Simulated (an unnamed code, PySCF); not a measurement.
Te(I)(iPr) (C₃H₇ITe), SMILES CC(C)[Te]I. Atoms are numbered in the order given.

```xyz
12

Te     0.0833    -0.3509     1.0366
I     -0.6336     1.5075    -0.8573
C      0.6159    -1.9622    -0.3939
C      0.8997    -3.2054     0.4437
C      1.7717    -1.5622    -1.2952
H     -0.3054    -2.0981    -0.9783
H      1.1357    -4.0528    -0.2230
H      1.7714    -3.0602     1.1036
H      0.0379    -3.4988     1.0630
H      1.5498    -0.6473    -1.8638
H      1.9709    -2.3704    -2.0218
H      2.6916    -1.3916    -0.7140
```
Charge 0, spin multiplicity 1.

Geometry optimised at B3LYP-D3(BJ)/def2-SVP. The def2 effective core potentials stand for the cores of I, Te; spin–orbit coupling is left out. One conformer was computed; it need not be the lowest.

Two levels are set side by side: PBE-D3(BJ)/def2-SVP (unnamed code) and B3LYP-D3(BJ)/def2-SVP (unnamed code). Each level has its own optimised geometry; the coordinates shown are those of the second. Frequencies come from the Hessian of PySCF at each geometry. Differences are taken from unrounded values.

```csv
quantity,B3LYP-D3(BJ)
mean bond length (Å),1.430
bond Te1–I2 (Å),2.749
bond Te1–C3 (Å),2.220
bond C3–C4 (Å),1.526
bond C3–C5 (Å),1.519
bond C3–H6 (Å),1.099
bond C4–H7 (Å),1.104
bond C4–H8 (Å),1.103
bond C4–H9 (Å),1.101
bond C5–H10 (Å),1.100
bond C5–H11 (Å),1.105
bond C5–H12 (Å),1.101
highest harmonic wavenumber (cm⁻¹),3130
mean harmonic wavenumber (cm⁻¹),1369
zero-point energy (kcal/mol),58.71
```

### Question
What does PBE-D3(BJ) give, and how far is it from B3LYP-D3(BJ)? (Estimate from the structure and the level; the computed values follow.)

### Answer

```json
[
 {"quantity": "mean bond length (Å)", "PBE-D3(BJ)": "1.435", "PBE-D3(BJ) minus B3LYP-D3(BJ)": "0.005"},
 {"quantity": "bond Te1–I2 (Å)", "PBE-D3(BJ)": "2.741", "PBE-D3(BJ) minus B3LYP-D3(BJ)": "-0.008"},
 {"quantity": "bond Te1–C3 (Å)", "PBE-D3(BJ)": "2.224", "PBE-D3(BJ) minus B3LYP-D3(BJ)": "0.004"},
 {"quantity": "bond C3–C4 (Å)", "PBE-D3(BJ)": "1.527", "PBE-D3(BJ) minus B3LYP-D3(BJ)": "0.002"},
 {"quantity": "bond C3–C5 (Å)", "PBE-D3(BJ)": "1.520", "PBE-D3(BJ) minus B3LYP-D3(BJ)": "0.001"},
 {"quantity": "bond C3–H6 (Å)", "PBE-D3(BJ)": "1.108", "PBE-D3(BJ) minus B3LYP-D3(BJ)": "0.009"},
 {"quantity": "bond C4–H7 (Å)", "PBE-D3(BJ)": "1.112", "PBE-D3(BJ) minus B3LYP-D3(BJ)": "0.008"},
 {"quantity": "bond C4–H8 (Å)", "PBE-D3(BJ)": "1.111", "PBE-D3(BJ) minus B3LYP-D3(BJ)": "0.008"},
 {"quantity": "bond C4–H9 (Å)", "PBE-D3(BJ)": "1.109", "PBE-D3(BJ) minus B3LYP-D3(BJ)": "0.008"},
 {"quantity": "bond C5–H10 (Å)", "PBE-D3(BJ)": "1.108", "PBE-D3(BJ) minus B3LYP-D3(BJ)": "0.008"},
 {"quantity": "bond C5–H11 (Å)", "PBE-D3(BJ)": "1.113", "PBE-D3(BJ) minus B3LYP-D3(BJ)": "0.008"},
 {"quantity": "bond C5–H12 (Å)", "PBE-D3(BJ)": "1.109", "PBE-D3(BJ) minus B3LYP-D3(BJ)": "0.008"},
 {"quantity": "highest harmonic wavenumber (cm⁻¹)", "PBE-D3(BJ)": "3070", "PBE-D3(BJ) minus B3LYP-D3(BJ)": "-60"},
 {"quantity": "mean harmonic wavenumber (cm⁻¹)", "PBE-D3(BJ)": "1332", "PBE-D3(BJ) minus B3LYP-D3(BJ)": "-36"},
 {"quantity": "zero-point energy (kcal/mol)", "PBE-D3(BJ)": "57.15", "PBE-D3(BJ) minus B3LYP-D3(BJ)": "-1.56"}
]
```

Exact exchange shortens and stiffens bonds; PBE has none. Differences between two approximate levels are no errors against the true value.
